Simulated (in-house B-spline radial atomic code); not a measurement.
Ionisation energies along the 35-electron series, configuration [Ar] 3d10 4s2 4p5, as differences of self-consistent energies. Dirac energy differences include first-order Breit, QED and recoil terms. NIST's values go from ground level to ground level; the uncertainty of those that are theory runs from under 0.1 % in few-electron ions to several per cent in heavy many-electron ones. Computed with a radial B-spline atomic code at the basis-set limit: Dirac-Hartree-Fock, average of the configuration, finite nuclei.

| ion | configuration after | ionisation energy (eV) | IE/(q+1)² (eV) | Breit and QED recoil part (eV) | tabulated value (eV) | computed minus tabulated (eV) |
| --- | --- | --- | --- | --- | --- | --- |
| Md66+ | [Ar] 3d10 4s2 4p4 | 4975.5 | 1.1084 | -7.9939 | 4800 | 176 |
| No67+ | [Ar] 3d10 4s2 4p4 | ? | ? | ? | ? | ? |
| Lr68+ | [Ar] 3d10 4s2 4p4 | 5267.6 | 1.1064 | -8.7246 | 5070 | 198 |
| Rf69+ | [Ar] 3d10 4s2 4p4 | ? | ? | ? | ? | ? |
| Db70+ | [Ar] 3d10 4s2 4p4 | 5569.7 | 1.1049 | -9.5097 | 5350 | 220 |
| Sg71+ | [Ar] 3d10 4s2 4p4 | 5724.7 | 1.1043 | -9.9239 | 5490 | 235 |

(1) Fill in the row of No67+.

(2) Fill in the row of Rf69+.

Where a p, d or f electron is removed, the computed value is a mean over both j, so it misses the tabulated one by a part of the spin-orbit splitting; averaging over terms and missing correlation add to the gap, relatively most at low charge.

Results:

(1) ionisation energy (eV): 5120.3; IE/(q+1)² (eV): 1.1073; Breit and QED recoil part (eV): -8.3527; tabulated value (eV): 4930; computed minus tabulated (eV): 190.

(2) ionisation energy (eV): 5417.4; IE/(q+1)² (eV): 1.1056; Breit and QED recoil part (eV): -9.1101; tabulated value (eV): 5210; computed minus tabulated (eV): 207.

Timing: 12 timed runs behind this took 0.41 to 1 s of wall time each (median 0.54 s), on one thread (processor not recorded).
